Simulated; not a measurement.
Reactions of CH7BSiTe (`BC[Te][SiH3]`).

Isolated molecules relaxed with PBE0-D4/def2-TZVP; ΔE leaves out vibrations. CBS: MP2 limit from def2 TZ/QZ plus the TZ coupled-cluster correction, frozen cores. This one scheme is used for every species, atoms too. For atomizations the MP2-based limit and the directly extrapolated one differ by several kJ/mol either way, and by 10 to 25 for some Ge, Se and Sn compounds, so smaller differences from it don't rank the levels. No spin–orbit coupling; open shells (•) take unrestricted orbitals. Spin–orbit coupling would lower the free atoms: a little for B, C, Si; strongly for Te. Elements past krypton have def2 core potentials. For Br, Te outer-core shells are correlated without core-valence functions, so the limit isn't a true one: a few kJ/mol of doubt a bond, and 10 to 20 or more in all where bonds break to atoms. Scalar relativity is left out up to krypton. One conformer a species, not always the lowest. Close contacts that the SMILES don't draw, and that count in the energies: Te···B 2.46 Å in `BC[Te][SiH3]`; S···B 2.14 Å in `BCSBO`; Br···B 2.32 Å in `BCBr`.

Q: Order these by ΔE at CCSD(T)/CBS, lowest first. (Estimate.)
A. `BC[Te][SiH3]` + `C[SiH2]Br` → `C[SiH2][Te][SiH3]` + `BCBr`
B. `BC[Te][SiH3]` + `OBO` → `OB(O)[Te][SiH3]` + `BC`
C. `BC[Te][SiH3]` + H₂ → `[SiH3][TeH]` + `BC`
D. `BC[Te][SiH3]` + HCl → `[SiH3][Te]CCl` + BH₃
E. `BC[Te][SiH3]` + `BN(C)[SiH2]C` → `BN(B)[SiH2]C` + `CC[Te][SiH3]`
F. `BC[Te][SiH3]` + `OBS` → `BCSBO` + `[SiH3][TeH]`
G. `BC[Te][SiH3]` → B• + C• + 7 H• + Si• + Te•
H. `BC[Te][SiH3]` + `[CH3][AlH2]` → `[CH3][AlH][Te][SiH3]` + `BC`

A: H (-1.30 eV), E (-0.76 eV), B (-0.26 eV), C (-0.05 eV), F (+0.42 eV), A (+0.87 eV), D (+1.41 eV), G (+36.77 eV).

Largest T1 diagnostic: 0.014, for B•.

Wall-clock times of runs on species here (2 to 15 atoms): PBE0-D4/def2-TZVP relaxation (19 runs), 0.15 to 82 s each; PBE0-D4/def2-TZVP vibrational analysis (16 runs), 0.15 s to 5.2 min each. They ran on 2 to 4 threads of various AMD EPYC and Arm Neoverse processors (where recorded). Some hosts were shared with other jobs. The program was a development build.
